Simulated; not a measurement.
`[OH][AlH][O]CF` + `BO` → `B[O][AlH][OH]` + `OCF`  (ligand exchange at the Al–O bond)

Computed with an electronic-structure code on PBE0-D4/def2-TZVP structures; ΔE is electronic, products minus reactants. CCSD(T)/CBS is the MP2 limit (def2-TZVPP, def2-QZVPP) plus CCSD(T) − MP2 in def2-TZVPP, frozen cores. This one scheme is used for every species. Functionals use def2-TZVPP. B3LYP here is the variant with VWN-RPA as its local correlation; programs differ in this. One conformer a species, not always the lowest.

`[OH][AlH][O]CF`:

```xyz
9

O     0.001    1.194   -1.870
Al    0.966    0.052   -1.089
O     0.556   -0.636    0.412
C    -0.471   -0.507    1.284
F    -1.404    0.419    0.821
H    -0.820    1.493   -1.479
H     2.305   -0.431   -1.736
H    -0.122   -0.132    2.253
H    -1.010   -1.453    1.402
```

`BO`:

```xyz
5

B     0.019    0.316   -0.277
O     0.453   -0.782    0.373
H     0.745    0.772   -1.112
H    -1.050    0.801   -0.016
H    -0.166   -1.107    1.032
```

`B[O][AlH][OH]`:

```xyz
8

B    -1.328    0.272   -1.208
O    -0.400   -0.130   -0.340
Al    0.763   -0.666    0.753
O     1.780    0.432    1.526
H    -2.434    0.544   -0.814
H    -1.050    0.362   -2.377
H     0.905   -2.193    1.057
H     1.765    1.380    1.403
```

`OCF`:

Cartesian coordinates in Å:
```
O -0.596 -0.641 -0.636
C -0.001 0.148 0.312
F 0.348 1.377 -0.212
H 0.064 -0.916 -1.279
H 0.921 -0.287 0.714
H -0.736 0.319 1.101
```

```json
{"level": "B3LYP-D4", "ΔE (kcal/mol)": "1.1", "difference from CCSD(T)/CBS": "0.1"}
{"level": "r2SCANh-D4", "ΔE (kcal/mol)": "1.2", "difference from CCSD(T)/CBS": "0.2"}
{"level": "CAM-B3LYP-D4", "ΔE (kcal/mol)": "1.1", "difference from CCSD(T)/CBS": "0.1"}
{"level": "PBE0", "ΔE (kcal/mol)": "0.8", "difference from CCSD(T)/CBS": "-0.2"}
{"level": "r2SCANh", "ΔE (kcal/mol)": "1.1", "difference from CCSD(T)/CBS": "0.1"}
{"level": "HF/def2-SVP", "ΔE (kcal/mol)": "0.2", "difference from CCSD(T)/CBS": "-0.8"}
{"level": "CCSD/def2-SVP", "ΔE (kcal/mol)": "2.2", "difference from CCSD(T)/CBS": "1.2"}
{"level": "SCS-MP2/def2-TZVPP", "ΔE (kcal/mol)": "1.0", "difference from CCSD(T)/CBS": "0.0"}
{"level": "HF/def2-QZVPP", "ΔE (kcal/mol)": "-1.0", "difference from CCSD(T)/CBS": "-2.0"}
{"level": "HF/CBS(def2)", "ΔE (kcal/mol)": "-1.0", "difference from CCSD(T)/CBS": "-2.0"}
{"level": "CCSD(T)/CBS", "ΔE (kcal/mol)": "1.0", "difference from CCSD(T)/CBS": "0"}
```

(1) What do rigid-rotor, harmonic-oscillator terms from PBE0-D4/def2-TZVP frequencies (298.15 K, 1 bar) make of the CCSD(T)/CBS value? (An estimate is asked.)

Largest T1 diagnostic among the species: 0.014.

Results:

(1) The program gave: ΔZPE = -0.3 kcal/mol, ΔH = +0.8 kcal/mol, ΔS = 10 J/(mol·K), ΔG = +0.1 kcal/mol. Modes under 50 cm⁻¹ make the entropy rough.

In def2-TZVPP, CCSD(T) changes the Hartree–Fock value by +2.1 kcal/mol (the triples alone add +0.4 kcal/mol) and MP2 changes it by +2.1 kcal/mol. Leaving LDA and LC-ωPBE aside and taking each functional with its dispersion term where it has one, the values, not all of them listed here, spread over 1.2 kcal/mol, from BHLYP-D4 to revPBE-D4. LDA lies +0.7 kcal/mol from PBE without D4. At CCSD(T), def2-SVP lies +1.5 kcal/mol from the extrapolated value and def2-TZVPP +0.3 kcal/mol.

CCSD(T)/CBS has its own doubt, a few kJ/mol and more with outer-core shells, so smaller differences from it don't rank the levels.

Wall times of runs on species here (5 to 9 atoms): revPBE-D4/def2-TZVPP single point (4 runs), 0.55 to 2.6 s each; PBE0-D4/def2-TZVPP single point (4 runs), 0.65 to 3.3 s each; CAM-B3LYP-D4/def2-TZVPP single point (4 runs), 0.75 to 3.9 s each; r2SCANh-D4/def2-TZVPP single point (4 runs), 1.3 to 6 s each; MP2/def2-QZVPP single point (3 runs), 4.3 to 20 s each; PBE0-D4/def2-TZVP vibrational analysis (4 runs), 13 s to 2.4 min each. They ran on 2 threads of Arm Neoverse V2 or Intel Xeon Platinum 8259CL (where recorded). Some hosts were shared, and the program was a development build.
